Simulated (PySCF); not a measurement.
Intended: HCl, charge +1, doublet, at a GFN2-xTB geometry (a state made from the parent by changing its charge; the spin is typed, not shown lowest), PySCF with MP2/def2-SV(P).

Input for PySCF:
```python
from pyscf import gto, scf, mp

mol = gto.Mole()
mol.atom = '''
Cl   -0,00000000   -0.00000000   -0.07394818
H     0.00000000    0.00000000    1.25711911
'''
mol.basis = 'def2-sv(p)'
mol.charge = 1
mol.spin = 1
mol.verbose = 4
mol.build()

mf = scf.UHF(mol)
mf.kernel()

pt = mp.MP2(mf)
pt.kernel()
print('E(MP2) = %.10f' % pt.e_tot)
```

What the program printed (banner, timings and long lists left out):

```
PySCF version 2.14.0

[INPUT] verbose = 4
[INPUT] num. atoms = 2
[INPUT] num. electrons = 17
[INPUT] charge = 1
[INPUT] spin (= nelec alpha-beta = 2S) = 1
[INPUT] symmetry False subgroup None
[INPUT] Mole.unit = angstrom
[INPUT] Symbol           X                Y                Z      unit          X                Y                Z       unit  Magmom
[INPUT]  1 Cl     0.000000000000   0.000000000000   0.000000000000 AA    0.000000000000   0.000000000000   0.000000000000 Bohr   0.0
[INPUT]  2 H      0.000000000000   0.000000000000   1.257119110000 AA    0.000000000000   0.000000000000   2.375610823857 Bohr   0.0

nuclear repulsion = 7.15605427845258
number of shells = 10
number of NR pGTOs = 40
number of NR cGTOs = 20
basis = def2-sv(p)
ecp = {}

******** <class 'pyscf.scf.uhf.UHF'> ********
method = UHF
initial guess = minao
damping factor = 0
level_shift factor = 0
DIIS = <class 'pyscf.scf.diis.CDIIS'>
diis_start_cycle = 1
diis_space = 8
diis_damp = 0
SCF conv_tol = 1e-09
SCF conv_tol_grad = None
SCF max_cycles = 50
direct_scf = True
direct_scf_tol = 1e-13
number electrons alpha = 9  beta = 8
Set gradient conv threshold to 3.16228e-05
init E= -459.821981913772

cycle= 1 E= -459.460918259023  delta_E= 0.361  |g|= 0.254  |ddm|= 0.931
cycle= 2 E= -459.500782221294  delta_E= -0.0399  |g|= 0.0556  |ddm|= 0.373
cycle= 3 E= -459.502353332156  delta_E= -0.00157  |g|= 0.0145  |ddm|= 0.0539
cycle= 4 E= -459.502545698639  delta_E= -0.000192  |g|= 0.00345  |ddm|= 0.0194
cycle= 5 E= -459.502558216142  delta_E= -1.25e-05  |g|= 0.000855  |ddm|= 0.00546
cycle= 6 E= -459.502559099674  delta_E= -8.84e-07  |g|= 0.000312  |ddm|= 0.00141
cycle= 7 E= -459.50255925687  delta_E= -1.57e-07  |g|= 0.000119  |ddm|= 0.000603
cycle= 8 E= -459.502559289304  delta_E= -3.24e-08  |g|= 4.52e-05  |ddm|= 0.000319
cycle= 9 E= -459.502559294507  delta_E= -5.2e-09  |g|= 7.83e-06  |ddm|= 0.000161
cycle= 10 E= -459.502559294611  delta_E= -1.04e-10  |g|= 1.32e-06  |ddm|= 2.21e-05
Extra cycle  E= -459.502559294613  delta_E= -1.36e-12  |g|= 5.71e-07  |ddm|= 1.7e-06
converged SCF energy = -459.502559294613  <S^2> = 0.75754641  2S+1 = 2.0075322

******** <class 'pyscf.mp.ump2.UMP2'> ********
nocc = (np.int64(9), np.int64(8)), nmo = (20, 20)
E(UMP2) = -459.622389255932  E_corr = -0.119829961318688
E(SCS-UMP2) = -459.621868893493  E_corr = -0.119309598880272
E_corr(same-spin) = -0.0282534861947923
E_corr(oppo-spin) = -0.0915764751238956
E(MP2) = -459.6223892559
```

Problem. Diagnose this run.

Solution. A coordinate of atom 1 has a decimal comma. The run ends without an error, but with the wrong result: -459.62239 Eh against -459.62580 Eh for the correct input (2.14 kcal/mol). Signs: nuclear repulsion 7.16 Eh in place of 6.76 Eh; MP2 correlation energy -0.1198 Eh in place of -0.1211 Eh. Mend: use a decimal point.
```diff
 mol.atom = '''
-Cl   -0,00000000   -0.00000000   -0.07394818
-H     0.00000000    0.00000000    1.25711911
+    Cl   -0.000000   -0.000000   -0.073948
+    H     0.000000    0.000000    1.257119
 '''
```
